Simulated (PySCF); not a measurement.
Species: C₆H₄ClF.
Geometry (PBE0-D3(BJ)/def2-TZVP, Å), atoms numbered from 1 in this order:
```xyz
12
C6H4ClF angstrom
F     -2.186   -0.038    1.619
C     -1.109   -0.019    0.826
C     -0.521    1.194    0.525
C      0.594    1.212   -0.298
C      1.094    0.021   -0.801
Cl     2.483    0.048   -1.828
C      0.496   -1.190   -0.490
C     -0.619   -1.212    0.332
H     -0.934    2.108    0.932
H      1.075    2.148   -0.550
H      0.900   -2.110   -0.891
H     -1.108   -2.142    0.592
```

Mayer bond orders were computed from the PBE0/pcSseg-2 density (PySCF). Geometry: PBE0-D3(BJ)/def2-TZVP; no solvent, vibrations or thermal averaging.

Question: Rank these bonds by Mayer order, highest first.
A. F1–C2
B. C4–C5
C. C2–C3
D. C5–Cl6

Answer: C (1.48), B (1.40), D (0.99), A (0.84).

Q: Set the orders of all bonds between heavy atoms beside their lengths and the difference of the ESP-fitted charges at their ends.

A: 
```tsv
bond	Mayer order	length (Å)	q(first) − q(second) (e)
C8–C2	1.478	1.381	-0.906
C2–C3	1.477	1.381	+0.912
C4–C5	1.403	1.386	+0.227
C5–C7	1.403	1.386	-0.221
C3–C4	1.346	1.386	-0.490
C7–C8	1.346	1.386	+0.479
C5–Cl6	0.995	1.728	-0.076
F1–C2	0.839	1.337	-0.726
```

The Mayer order sums products of elements of PS (density times overlap matrix) between the two atoms' basis functions, so it depends on the basis set.

The run behind these numbers computed NMR shieldings as well. The run took 26 s wall, 61 s CPU on 2 threads, Intel Xeon 6975P-C (x86_64), shared host with 192 logical CPUs at a one-minute load of 35, and the process peaked at 2.5 GiB of memory.
